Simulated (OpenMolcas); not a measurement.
**Ti2+: moving the ligands**

Ti2+ with 3 ligands (hydrogen cyanide (N-bound)) in trigonal planar coordination (D3h) at 2.04 Å. Ligand basis ANO-RCC-VDZP.

* Program: OpenMolcas 26.06
* Method: CASSCF
* Basis: ANO-RCC-VTZP [6s5p3d2f1g]
* Scalar Hamiltonian: DKH2, point nucleus
* Active space: 2 electrons in 5 orbitals (3d)
* State averaging: 2S+1 = 3 even, 10 roots; 2S+1 = 1 even, 15 roots
* Spin-orbit coupling: state interaction with AMFI integrals over the reference wave functions

Runs around this geometry, states (labels of D3, the rotations of D3h). Energies in cm-1 above the lowest state or level, χT in cm3 K/mol.

```tsv
R (Å)	Ground state	First state of that spin	First gap with spin-orbit (degeneracies)	χT at 300 K	First state of another spin
1.9	2S+1 = 3	3E 2369	6.1 (1, 2)	1.046	1E 9562
2.04	3A2	3E 2176	8.0 (1, 2)	1.054	1E 10175
2.13	3A2	3E 1980	9.6 (1, 2)	1.062	1E 10431
```

Without dynamic correlation the repulsion within the d shell is too large (B by tens of per cent), so at a given field states of lower spin stand too high. Ligand-to-metal charge-transfer states are missing. With no ligand orbital active B as a rule stays too high, so bands that hang on it stand too high and its fall with covalency is understated. No π* orbital is active, which lowers the field, and the bond length is a model value, so 10Dq can be off either way by tens of per cent, and charge-transfer states below the high d-d states are missing. The least metal-like active orbital is 76 % on the metal (Löwdin) and no ligand orbital is active, so the numbers are rough (holds for R = 1.9). The least metal-like active orbital is 85 % on the metal (Löwdin) and no ligand orbital is active, so the numbers are rough (holds for R = 2.04). No measured value stands beside these numbers; the geometry is a model, was not optimised and need not be the one that this ion takes.

A state without a sure symmetry label is named by its multiplicity alone.

Run times: 3 timed runs behind this (inputs of 10 atoms) took 55 to 62 s of wall time each, on one thread of Arm Neoverse V1 or Arm Neoverse V2. Launch command: `OMP_NUM_THREADS=1 MOLCAS_MEM=2457 MOLCAS_PROJECT=a pymolcas a.inp > a.log`. The hosts were shared with other jobs, which can slow a run.
